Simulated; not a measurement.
Values are calculated unless marked as measured or tabulated.
Fractional charge and spin in the 7s shell of hassium: the spin-up occupation runs from 0 to 1 and the spin-down occupation from 0 to 1; the fullest corner is Hs+, [Rn] 5f14 6d(up 2.5, down 2.5) 7s(up 1, down 1). Level of theory: scalar-relativistic Kohn-Sham, PBE, spin-polarised, spherical densities, point nucleus (a radial shooting solver on a logarithmic mesh with Libxc functionals). Energy (eV) above the fullest corner. The planes named below are the two flat planes that join the four corners, with an edge along up + down = one added electron.

down \ up       0     0.5       1
0          48.007  32.773  19.602
0.5        32.773  19.806   8.837
1          19.602   8.837   0.000

Corners above the fullest one (they belong to Hs2+ and the next ion): (up 1, down 0) 19.602 eV, (up 0, down 1) 19.602 eV, (up 0, down 0) 48.007 eV. With half an added electron in each spin the energy lies 0.204 eV from the planes, and with half an added electron in spin up alone -1.031 eV. The planes are only a guide here: the flat-plane condition holds for ground states with one frontier orbital, while this shell lies below other occupied shells, so the corners above the fullest one are inner-hole states and not the ground states of those ions.

Time and hardware: 6 timed runs behind this took 0.39 to 0.41 s of wall time each (median 0.41 s), on one thread of Arm Neoverse V2. The hosts were shared, so the times are rough.
